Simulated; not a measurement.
Sg+, 105 electrons, occupied as [Rn] 5f14 6d3 7s2. Method: scalar-relativistic Kohn-Sham, LDA (Slater exchange, VWN5 correlation), spin-polarised, spherical densities, point nucleus; open shells are filled with parallel spins first (spin-orbit coupling, left out, can overturn this in heavy ions); hard spherical wall at 1.5 bohr; computed with a radial shooting solver on a logarithmic mesh with Libxc functionals. Some entries of the table are withheld. Estimate them.

| orbital | occ. | eigenvalue (hartree) | <1/r> (bohr^-1) |
|---|---|---|---|
| 1s up | 1 | -6108.406 | 165.6 |
| 1s down | 1 | -6108.405 | 165.6 |
| 2s up | 1 | -1205.406 | 39.00 |
| 2s down | 1 | -1205.383 | 39.00 |
| 2p up | 3 | -933.6371 | 29.08 |
| 2p down | 3 | -933.6159 | 29.08 |
| 3s up | 1 | -312.8608 | 14.04 |
| 3s down | 1 | -312.8477 | 14.04 |
| 3p up | 3 | -239.8605 | 11.34 |
| 3p down | 3 | -239.8470 | 11.34 |
| 3d up | 5 | -191.0902 | 10.31 |
| 3d down | 5 | -191.0716 | 10.31 |
| 4s up | 1 | -81.91241 | 6.131 |
| 4s down | 1 | -81.89135 | 6.131 |
| 4p up | 3 | -58.34916 | 5.094 |
| 4p down | 3 | -58.32863 | 5.095 |
| 4d up | 5 | -39.81771 | 4.573 |
| 4d down | 5 | -39.79436 | 4.574 |
| 4f up | 7 | -21.75345 | 4.223 |
| 4f down | 7 | -21.73060 | 4.223 |
| 5s up | 1 | -16.02885 | 2.831 |
| 5s down | 1 | -15.98503 | 2.831 |
| 5p up | 3 | -8.56563 | 2.321 |
| 5p down | 3 | -8.52481 | 2.321 |
| 5d up | 5 | -2.25905 | 1.946 |
| 5d down | 5 | -2.21751 | 1.947 |
| 6s up | 1 | 1.50725 | 1.483 |
| 6s down | 1 | 1.57758 | 1.487 |
| 5f up | 7 | 3.69538 | 1.593 |
| 5f down | 7 | 3.74483 | 1.596 |
| 6p up | 3 | 4.60711 | 1.458 |
| 6p down | 3 | 4.69073 | 1.460 |
| 6d up | 3 | 8.22067 | 1.523 |
| 6d down | 0 | 8.30771 | 1.523 |
| 6f up | 0 | 12.58800 | 1.628 |
| 6f down | 0 | 12.66866 | 1.626 |
| 7s up | 1 | 15.08404 | (1) |
| 7s down | 1 | 15.14678 | (2) |
| 7p up | 0 | 19.43010 | 1.741 |
| 7p down | 0 | 19.49001 | 1.741 |
| 7d up | 0 | (3) | 1.773 |
| 7d down | 0 | (4) | 1.774 |

Answer. 
(1) 7s up <1/r> (bohr^-1): 1.728
(2) 7s down <1/r> (bohr^-1): 1.727
(3) 7d up eigenvalue (hartree): 23.67769
(4) 7d down eigenvalue (hartree): 23.73714

Time and hardware: the run behind this took 0.5 s (wall time) on one thread (processor not recorded).
